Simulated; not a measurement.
CH3GaOS can be A, `O=C[S][GaH2]`, or B, `[OH][GaH][CH]=S`.

Calculated with an electronic-structure code (gas phase, PBE0-D4/def2-TZVP geometries, no zero-point term in ΔE). CCSD(T)/CBS is the MP2 limit (def2-TZVPP, def2-QZVPP) plus CCSD(T) − MP2 in def2-TZVPP, frozen cores. DFT in def2-TZVPP. B3LYP here is the variant with VWN-RPA as its local correlation; programs differ in this. For Ga outer-core shells are correlated without core-valence functions, which leaves a few kJ/mol of doubt a bond. Scalar relativity is left out up to krypton. One conformer a species, not always the lowest.

Which is lower in electronic energy at CCSD(T)/CBS, and by how much? (An estimate is asked.)

The calculation gave: A, by 6.2 kcal/mol.

Give E(B) − E(A) in kcal/mol with PBE-D4, ωB97M-V, HF/def2-TZVPP, MP2/def2-TZVPP, PBE0-D4, B3LYP, CCSD(T)/def2-TZVPP. (Estimate.)

The calculation gave: PBE-D4 14.6, ωB97M-V 10.0, HF/def2-TZVPP 10.6, MP2/def2-TZVPP 6.0, PBE0-D4 13.4, B3LYP 11.1, CCSD(T)/def2-TZVPP 6.4. None reverses the order clearly.

Does the order hold for the free energy at 298.15 K (harmonic terms from PBE0-D4)? (An estimate is asked.)

Computed: Yes: G(B) − G(A) = +6.7 kcal/mol, for one conformer each. Modes under 60 cm⁻¹, often nearly free rotors, make the harmonic entropy too high.

Largest T1 diagnostic: 0.016.

In def2-TZVPP, CCSD(T) changes the Hartree–Fock value by −4.1 kcal/mol (the triples alone add +0.2 kcal/mol) and MP2 changes it by −4.6 kcal/mol. From BLYP to BHLYP (50 % exact exchange), in def2-TZVPP and without D4, E(B) − E(A) moves by −1.5 kcal/mol.

Wall times of runs on species here (7 atoms): PBE-D4/def2-TZVPP single point (2 runs), 3 to 3.4 s each; B97M-V/def2-TZVPP single point (2 runs), 8 to 13 s each; PBE0-D4/def2-TZVP relaxation (2 runs), 44 to 59 s each; PBE0-D4/def2-TZVP vibrational analysis (2 runs), 87 s to 2.2 min each. They ran on 2 threads of Arm Neoverse V1 or Intel Xeon Platinum 8488C. The hosts were shared with other jobs. The program was a development build.
